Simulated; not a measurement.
Basis sets compared for Co(CCH)(CO)4 (C₆HCoO₄). Total charge 0; singlet. Geometry PBE-D4/def2-SVP. The program on 2 threads of AMD EPYC 7R13 on a shared host and a share (18 GiB) of an NVIDIA H100 80GB HBM3; times are rough, and most runs start from earlier orbitals.

```csv
atom,x (Å),y (Å),z (Å)
Co1,-0.5242,-0.0651,-0.0324
C2,1.3545,0.1683,0.0839
C3,2.5726,0.3198,0.1590
H4,3.6437,0.4530,0.2253
C5,-2.2871,-0.2835,-0.1427
O6,-3.4301,-0.4250,-0.2144
C7,-0.1434,-1.7328,0.5337
O8,0.1626,-2.7838,0.8973
C9,-0.2572,0.3418,-1.7671
O10,-0.0236,0.6082,-2.8648
C11,-0.5559,1.2713,1.1755
O12,-0.5119,2.1279,1.9468
```

The 6-31G sets use Cartesian d functions.

Binding counts from free atoms (Co quartet, C triplet, H doublet, O triplet) in the same basis, without a counterpoise term.

| level | functions | energy (Eh) | HOMO (eV) | LUMO (eV) | binding per atom (eV) | wall time |
| --- | --- | --- | --- | --- | --- | --- |
| HF/STO-3G | 69 | -1886.3696 | -3.51 | 5.38 | – | 2.2 s |
| HF/6-31G | 121 | -1907.9409 | -9.70 | 1.86 | 2.40 | 2.3 s |
| PBE-D4/def2-SVP | 176 | -1911.5745 | -5.98 | -2.71 | 6.00 | 3.1 s |
| PBE0-D4/def2-SVP | 176 | -1911.4817 | -7.20 | -1.43 | 5.50 | 5.5 s |

(1) Estimate the rows for PBE-D4/def2-TZVP (with forces), PBE0-D4/def2-TZVP (with forces).

## Answers

(1) 
| level | functions | energy (Eh) | HOMO (eV) | LUMO (eV) | binding per atom (eV) | wall time |
| --- | --- | --- | --- | --- | --- | --- |
| PBE-D4/def2-TZVP (with forces) | 361 | -1912.3821 | -6.18 | -2.96 | 5.86 | 3.7 s |
| PBE0-D4/def2-TZVP (with forces) | 361 | -1912.2857 | -7.32 | -1.54 | 5.41 | 4.6 s |
